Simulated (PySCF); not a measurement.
**Correlation energy of Ru²⁺ (ruthenium, charge +2)**

[Kr] 4d5 5p1, high-spin 7P determinant (an excited configuration). All numbers are calculated (PySCF 2.14, the spin-free X2C one-electron Hamiltonian (Gaussian nucleus), in x2c-TZVPPall with one added diffuse shell each of s, p, d, f type (9s7p7d3f1g, 95 functions)). Frozen: [Ar] 3d10; 14 electrons correlated.

| level | correlation energy (mhartree) |
| --- | --- |
| CCSD | -371.54 |
| (T) | -8.14 |
| CCSD(T) | -379.68 |

Diagnostics: T1 = 0.0058, D1 = 0.0282, largest double amplitude 0.024.

Cost of the coupled-cluster step: about 50 core-seconds, for 14 correlated electrons.

This basis was not built for core-valence correlation, so the inner-shell part is incomplete.
